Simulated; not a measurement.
Input (HF/cc-pVQZ):

Input:
```yaml
crystal:
  periodic: [false, false, false]
  atoms:
    - {symbol: C, position_ang: [2.87588052, 0.80419199, 0.50394934]}
    - {symbol: C, position_ang: [1.55032907, 0.08709498, 0.75149794]}
    - {symbol: C, position_ang: [0.56890035, 0.26316314, -0.35319606]}
    - {symbol: C, position_ang: [-0.86266990, -0.18455602, -0.27152673]}
    - {symbol: C, position_ang: [-1.67589682, 0.85076285, 0.54036564]}
    - {symbol: C, position_ang: [-0.98192544, -1.55530385, 0.41479937]}
    - {symbol: C, position_ang: [-1.45013675, -0.27530599, -1.68692619]}
    - {symbol: H, position_ang: [2.72317666, 1.88012397, 0.39615580]}
    - {symbol: H, position_ang: [3.34766319, 0.44212658, -0.41200524]}
    - {symbol: H, position_ang: [3.57428367, 0.64469461, 1.32704134]}
    - {symbol: H, position_ang: [1.11853288, 0.43997247, 1.70077161]}
    - {symbol: H, position_ang: [1.74305212, -0.98129950, 0.92030046]}
    - {symbol: H, position_ang: [0.84293607, 0.90883670, -1.18134418]}
    - {symbol: H, position_ang: [-2.72360279, 0.54598407, 0.61028668]}
    - {symbol: H, position_ang: [-1.63784233, 1.83284472, 0.06576872]}
    - {symbol: H, position_ang: [-1.28520918, 0.94872834, 1.55470107]}
    - {symbol: H, position_ang: [-0.41196681, -2.31364045, -0.12562399]}
    - {symbol: H, position_ang: [-0.61458425, -1.52356683, 1.44156423]}
    - {symbol: H, position_ang: [-2.02613151, -1.87363948, 0.44531911]}
    - {symbol: H, position_ang: [-1.38059745, 0.68687506, -2.19917387]}
    - {symbol: H, position_ang: [-0.91335774, -1.01480414, -2.28421283]}
    - {symbol: H, position_ang: [-2.50323858, -0.56351845, -1.65332869]}
basis:
  gaussian:
    orbitals: cc-pVQZ
hamiltonian:
  xc: hf
magnetization: {spin_polarized: true, initial_magnetization: 1}
```

Output:

```
Functional definition: HF
integrals: 2.39 GiB planned
2583 factors; their error is unknown
11.12 GiB of device memory are held for the factors and their scratch space
mean field: 14.73 GiB planned
mean field evaluation 1: about -7445.7678 eV, gradient 3.4e1 eV
mean field evaluation 2: about -7451.6276 eV, gradient 1.4e1 eV
mean field evaluation 4: about -7452.7471 eV, gradient 1.1e0 eV
mean field evaluation 8: about -7452.7613 eV, gradient 8.0e-2 eV
mean field -7452.75120014 eV, -273.8835549490 hartree, gradient 2.1e-5 eV, S^2 0.764522; 0 other end points of the search recorded, 0 dependent functions left out
reference -7452.75120014 eV, -273.8835549490 hartree; 29, 28 occupied and 806, 807 virtual orbitals, 2583 factors
Total energy: -7452.75120014 eV, -273.8835549490 hartree
```

It need not be the lowest isomer of its formula.
